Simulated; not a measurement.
The hassium ion Hs14.5+, configuration [Xe] 4f14 5d10 5f8 6s1.5 6p6 (fractional occupations, a model configuration). All-electron calculation, Dirac Kohn-Sham, BLYP, spin-unpolarised, spherical densities, finite nucleus; open shells are shared between the two j in proportion to 2j + 1; Fermi nuclear charge, rms radius 5.97 fm (estimated from 0.836 A^(1/3) + 0.57 fm). Program: a radial shooting solver on a logarithmic mesh with Libxc functionals.

Unscreened Slater integrals over Kohn-Sham orbitals (eV). Large and small components are both included.

| integral | value |
|---|---|
| F0(6p3/2,6p3/2) | 21.616 |
| F2(6p3/2,6p3/2) | 11.924 |
| F0(6p3/2,5f7/2) | 25.054 |
| F2(6p3/2,5f7/2) | 10.386 |
| G2(6p3/2,5f7/2) | 4.3639 |
| G4(6p3/2,5f7/2) | 3.6960 |
| F0(6p3/2,5f5/2) | 25.150 |
| F2(6p3/2,5f5/2) | 10.271 |
| G2(6p3/2,5f5/2) | 4.1598 |
| G4(6p3/2,5f5/2) | 3.5538 |
| F0(6p3/2,6p1/2) | 22.941 |
| G2(6p3/2,6p1/2) | 11.112 |
| F0(5f7/2,5f7/2) | 33.859 |
| F2(5f7/2,5f7/2) | 17.506 |
| F4(5f7/2,5f7/2) | 11.794 |
| F6(5f7/2,5f7/2) | 8.8175 |
| F0(5f7/2,5f5/2) | 34.146 |
| F2(5f7/2,5f5/2) | 17.636 |
| F4(5f7/2,5f5/2) | 11.878 |
| G2(5f7/2,5f5/2) | 17.585 |
| G4(5f7/2,5f5/2) | 11.849 |
| G6(5f7/2,5f5/2) | 8.8588 |
| F0(5f7/2,6p1/2) | 27.742 |
| G4(5f7/2,6p1/2) | 5.8047 |
| F0(5f5/2,5f5/2) | 34.442 |
| F2(5f5/2,5f5/2) | 17.783 |
| F4(5f5/2,5f5/2) | 11.978 |
| F0(5f5/2,6p1/2) | 27.873 |
| G2(5f5/2,6p1/2) | 7.1056 |
| F0(6p1/2,6p1/2) | 24.749 |

The calculation behind this took 0.18 s of wall time on one thread (processor not recorded).
